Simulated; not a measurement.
The numbers below are computed, except where a source is named.
Polarisability of the rhenium ion Re2+, [Xe] 4f14 5d5, at imaginary frequency. Level of theory: scalar-relativistic Kohn-Sham, exchange-only LDA, spin-polarised, spherical densities, finite nucleus; open shells are filled with parallel spins first (spin-orbit coupling, left out, can overturn this in heavy ions); Fermi nuclear charge, rms radius 5.3698 fm (a radial shooting solver on a logarithmic mesh with Libxc functionals). Response by self-consistent Sternheimer equations with the Hartree and adiabatic exchange-only LDA kernel, the relativistic mass of each level held fixed and spin-orbit coupling left out.

w (hartree),alpha1(iw) (bohr^3)
0.00266,13.18
0.0143,13.17
0.0360,13.10
0.0697,12.87
0.118,12.35
0.186,11.39
0.280,9.994
0.413,8.312
0.605,6.547
0.892,4.833
1.35,3.270
2.12,1.957
3.59,0.9835
6.94,0.3871
17.5,0.09716

Static values: alpha1 = 13.18 bohr^3 (1.954 angstrom^3; uncoupled 19.72). C6 = 83.81, triple-dipole C9 = 728.6 atomic units. One-pole (London) frequency 4 C6 / (3 alpha1^2) = 0.643 hartree, against 0.803 for minus the highest occupied eigenvalue.

Timing: the calculation behind this needed 1.4 s on one thread (processor not recorded).
